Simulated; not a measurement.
Results of a calculation; reference values are marked as such.
Fe12+, 14 electrons, occupied as [Ne] 3s2 3p2.

Level of theory: Dirac Kohn-Sham, LDA (Slater exchange, VWN5 correlation), spin-unpolarised, spherical densities, point nucleus; open shells fill j = l - 1/2 first (a radial shooting solver on a logarithmic mesh with Libxc functionals).

Energy parts (hartree):
total: -1208.58596
kinetic: 1226.36239
electron-nucleus: -2708.21864
Hartree: 316.16525
exchange-correlation: -42.89496

Orbitals (lengths in bohr, moments of r in powers of bohr):
[
 {"orbital": "1s1/2", "occ.": "2", "eigenvalue (hartree)": "-269.4906", "<r^4>": "0.00005460"},
 {"orbital": "2s1/2", "occ.": "2", "eigenvalue (hartree)": "-42.55382", "<r^4>": "0.01189"},
 {"orbital": "2p1/2", "occ.": "2", "eigenvalue (hartree)": "-38.54097", "<r^4>": "0.008693"},
 {"orbital": "2p3/2", "occ.": "4", "eigenvalue (hartree)": "-38.07561", "<r^4>": "0.009064"},
 {"orbital": "3s1/2", "occ.": "2", "eigenvalue (hartree)": "-13.84780", "<r^4>": "0.4670"},
 {"orbital": "3p1/2", "occ.": "2", "eigenvalue (hartree)": "-12.60557", "<r^4>": "0.4807"},
 {"orbital": "3p3/2", "occ.": "0", "eigenvalue (hartree)": "-12.51643", "<r^4>": "0.4936"}
]

The highest occupied level is 3p1/2 at -343.02 eV. The density falls to 0.001 e/bohr^3 at r = 1.69 bohr.

Time and hardware: the calculation behind this took 0.06 s on one thread (processor not recorded).
